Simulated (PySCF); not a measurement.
States of one metal complex from SC-NEVPT2 in the d shell, PySCF, above the ground state:

| 2S+1 | degeneracy | energy / cm⁻¹ | f (electric dipole) |
| --- | --- | --- | --- |
| 3 | 3 | 0 | – |
| 1 | 2 | 6812 | – |
| 1 | 3 | 8303 | – |
| 3 | 3 | 12265 | 1.7e-04 |
| 1 | 1 | 17331 | – |
| 3 | 3 | 19147 | 5.0e-03 |
| 1 | 3 | 21992 | – |
| 1 | 3 | 23528 | – |
| 3 | 1 | 25856 | 2.8e-04 |
| 1 | 2 | 36057 | – |
| 1 | 1 | 46009 | – |

Which of these complexes, all computed at model or optimised geometries, gave the data?
A. [AgF4]- (d8, tetrahedral)
B. TiCl2 (d2, linear)
C. [V(CN)6]3- (d2, octahedral)
D. [VCl4]- (d2, tetrahedral)

A. [AgF4]- (d8, tetrahedral) has 3T1, then 1E at 6812, 1T2 at 8303 cm⁻¹ (NEVPT2). The others: [V(CN)6]3- (d2, octahedral) has 3T1g, then 1T2g at 9630, 1Eg at 9758 cm⁻¹ (NEVPT2); [VCl4]- (d2, tetrahedral) has 3A2, then 3T2 at 6832, 3T1 at 11367 cm⁻¹ (NEVPT2); TiCl2 (d2, linear) has 3Δg, then 3Σg- at 4296, 3Φg at 5042 cm⁻¹ (NEVPT2).

The d shell alone is too small an active space for [AgF4]- (an active orbital has only 0.67 squared overlap with the free ion's shell): its levels, fitted parameters, g values and moments show what this model gives and aren't sound predictions.

The d shell alone is too small an active space for [V(CN)6]3- (an active orbital has only 0.69 squared overlap with the free ion's shell): its levels, fitted parameters, g values and moments show what this model gives and aren't sound predictions.

The d shell alone is too small an active space for TiCl2 (an active orbital has only 0.69 squared overlap with the free ion's shell): its levels, fitted parameters, g values and moments show what this model gives and aren't sound predictions.

On [AgF4]-: Real four-coordinate ions of this kind are square planar singlets; the tetrahedron is imposed. The ground state is orbitally degenerate in this regular structure, which would distort (Jahn–Teller). NEVPT2 lifts 3T2 from 10133 to 12265 cm⁻¹; on the d shell alone such lifts tend to overshoot. NEVPT2 on the d shell alone tends to put d–d bands too high for such charged or covalently bound ions.

Timing: 4 timed runs behind this (inputs of 3 to 13 atoms) took 6.7 to 28 s of wall time each, on one thread of various AMD EPYC, Arm Neoverse and Intel Xeon processors. The hosts were shared with other jobs.
